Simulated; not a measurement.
**Ligand exchange: Al(CH3)I2 + GaH2I → AlI3 + GaH2(CH3)**

Species: Al(CH3)I2, singlet; GaH2I `[GaH2][I]`, singlet; AlI3 (aluminum iodide) `[I][Al]([I])[I]`, singlet; GaH2(CH3), singlet. The partners trade CH3 for I: Al–CH3 and Ga–I bonds give way to Al–I and Ga–CH3.

Shapes, held fixed at every level: PBE0-D4/def2-TZVP. Programs: an electronic-structure code. Electronic energies: no zero-point or thermal term.

(1) Estimate ΔE of this reaction.

Results:

(1) The highest level, CCSD(T)/def2-TZVPP, gives ΔE = +12.7 kJ/mol; the levels span +12.7 to +25.8. The column of differences is taken from that level and isn't an error. No measured value is set beside it here. For atoms past krypton def2 sets carry core potentials with scalar relativity. Relativity is left out for Ga. Outer-core shells of Ga, I are correlated in most correlated rows, in sets that cover them unevenly. Core time is wall time times threads, on shared x86 and Arm servers, and rough.

```json
{"level": "HF/def2-SVP", "kind": "Hartree–Fock", "ΔE (kJ/mol)": "+25.8", "less CCSD(T)/def2-TZVPP": "+13.1", "core time (sum over the molecules)": "–"}
{"level": "r2SCAN-D4/def2-TZVPP", "kind": "meta-GGA", "ΔE (kJ/mol)": "+17.5", "less CCSD(T)/def2-TZVPP": "+4.8", "core time (sum over the molecules)": "44 s"}
{"level": "B3LYP-D4/def2-TZVPP", "kind": "global hybrid", "ΔE (kJ/mol)": "+16.8", "less CCSD(T)/def2-TZVPP": "+4.1", "core time (sum over the molecules)": "42 s"}
{"level": "BHLYP-D4/def2-TZVPP", "kind": "global hybrid", "ΔE (kJ/mol)": "+17.0", "less CCSD(T)/def2-TZVPP": "+4.3", "core time (sum over the molecules)": "35 s"}
{"level": "r2SCAN0-D4/def2-TZVPP", "kind": "global hybrid", "ΔE (kJ/mol)": "+17.4", "less CCSD(T)/def2-TZVPP": "+4.7", "core time (sum over the molecules)": "50 s"}
{"level": "B2PLYP/def2-TZVPP", "kind": "double hybrid", "ΔE (kJ/mol)": "+16.8", "less CCSD(T)/def2-TZVPP": "+4.1", "core time (sum over the molecules)": "49 s"}
{"level": "MP2/def2-SVP", "kind": "perturbation theory", "ΔE (kJ/mol)": "+14.1", "less CCSD(T)/def2-TZVPP": "+1.4", "core time (sum over the molecules)": "–"}
{"level": "CCSD(T)/def2-TZVPP", "kind": "coupled cluster or CI", "ΔE (kJ/mol)": "+12.7", "less CCSD(T)/def2-TZVPP": "0.0", "core time (sum over the molecules)": "9.5 min"}
```

Timing: 30 timed runs behind this (inputs of 4 to 7 atoms) took 1.3 s to 1.7 min of wall time each (median 3.9 s), on 2 to 4 threads of Arm Neoverse V1 (where recorded). Among them: BHLYP-D4/def2-TZVPP single point (4 runs, 4 to 7 atoms), 1.3 to 4 s each; CCSD(T)/def2-SVP single point (4 runs, 4 to 7 atoms), 1.4 to 4.8 s each; B3LYP-D4/def2-TZVPP single point (4 runs, 4 to 7 atoms), 2.2 to 4.3 s each; r2SCAN-D4/def2-TZVPP single point (4 runs, 4 to 7 atoms), 1.9 to 4.4 s each; CCSD(T)/def2-TZVPP single point (4 runs, 4 to 7 atoms), 11 s to 1.7 min each; PBE0-D4/def2-TZVP vibrational analysis (2 runs, 4 atoms), 28 to 29 s each. This isn't a like-for-like benchmark. Some hosts were shared, and the program was a development build.
